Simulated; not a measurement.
Reactions of C$_{2}$H$_{4}$F$_{2}$OSi, SMILES `C=C(F)[SiH](O)F`.

Program: an electronic-structure code. Geometries: PBE0-D4/def2-TZVP. ΔE: electronic, gas phase. CBS: MP2 limit from def2 TZ/QZ plus the TZ coupled-cluster correction, frozen cores. This one scheme is used for every species. Each species was taken in one conformer, which may not be the lowest.

(1) Order these by ΔE at CCSD(T)/CBS, lowest first. (An estimate is asked.)
A. `C=C(F)[SiH](O)F` → `F[C@@H]1CO[Si@H]1F`
B. `C=C(F)[SiH](O)F` → `C[Si](F)(F)C=O`
C. `C=C(F)[SiH](O)F` + CH₃SH → `CS[SiH](O)F` + `C=CF`
D. `C=C(F)[SiH](O)F` → `O=CC(F)(F)[SiH3]`
E. `C=C(F)[SiH](O)F` + `OBS` → `O[SiH](F)S` + `C=C(F)BO`
F. `C=C(F)[SiH](O)F` → `C=CF` + `O[Si]F`
G. `C=C(F)[SiH](O)F` + `O[SiH](O)S[SiH](O)O` → `O[SiH](O)S[SiH](O)F` + `C=C(F)[SiH](O)O`

Largest T1 diagnostic: 0.015, for `O[Si]F`.

Answers

(1) B (-95.8 kJ/mol), C (-69.2 kJ/mol), E (-26.2 kJ/mol), G (+0.1 kJ/mol), A (+71.8 kJ/mol), F (+135.2 kJ/mol), D (+382.3 kJ/mol).

Wall-clock times of runs on species here: PBE0-D4/def2-TZVP vibrational analysis (8 runs), 7.5 s to 2.7 min each. They ran on 2 to 4 threads of various Arm Neoverse and Intel Xeon processors (where recorded). Some shared hosts; development build.
